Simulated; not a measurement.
The francium ion Fr40+, 47 electrons, occupied as [Kr] 4d10 4f1.

All-electron calculation, Dirac Kohn-Sham, relativistic LDA (MacDonald-Vosko exchange, VWN5 correlation), spin-unpolarised, spherical densities, finite nucleus; open shells fill j = l - 1/2 first; Fermi nuclear charge, rms radius 5.6951 fm. Program: a radial shooting solver on a logarithmic mesh with Libxc functionals.

Energy parts (hartree):
part                       energy
total                 -23299.4600
kinetic                27784.3820
electron-nucleus      -56444.0444
Hartree                 5655.4911
exchange-correlation    -295.2887

Orbitals (lengths in bohr, moments of r in powers of bohr):
orbital	occ.	eigenvalue (hartree)	<1/r>	small-component weight
1s1/2	2	-3749.127	110.7	1.11e-01
2s1/2	2	-736.6177	27.67	2.59e-02
2p1/2	2	-712.0628	27.63	2.60e-02
2p3/2	4	-606.7865	21.30	2.25e-02
3s1/2	2	-227.9601	10.19	8.91e-03
3p1/2	2	-216.7991	10.10	8.86e-03
3p3/2	4	-192.5764	8.440	7.86e-03
3d3/2	4	-174.4719	8.330	7.72e-03
3d5/2	6	-169.3904	7.976	7.46e-03
4s1/2	2	-95.86621	4.666	3.62e-03
4p1/2	2	-90.90855	4.582	3.54e-03
4p3/2	4	-83.63158	4.014	3.19e-03
4d3/2	4	-75.69653	3.885	3.04e-03
4d5/2	6	-74.21358	3.764	2.95e-03
4f5/2	1	-64.51649	3.570	2.67e-03
4f7/2	0	-64.08380	3.526	2.64e-03

The highest occupied level is 4f5/2 at -1755.6 eV. For comparison, the ionisation energy in NIST's Atomic Spectra Database is 1810 eV (theoretical). In exact Kohn-Sham theory the highest level is minus the ionisation energy, but local and semilocal functionals leave it too shallow, through self-interaction and a potential that decays too fast; potentials with the right tail come closer. Summed over all electrons, <r^2> = 3.106 bohr^2, which gives a Langevin (diamagnetic) susceptibility term of -2.46 x 10^-6 cm^3/mol. The density falls to 0.001 e/bohr^3 at r = 0.99 bohr.

Beside tabulated values, note that spin-unpolarised runs miss the spin-polarisation part of the exchange energy of open shells.

Run time: the run behind this took 0.11 s (wall time) on one thread (processor not recorded).
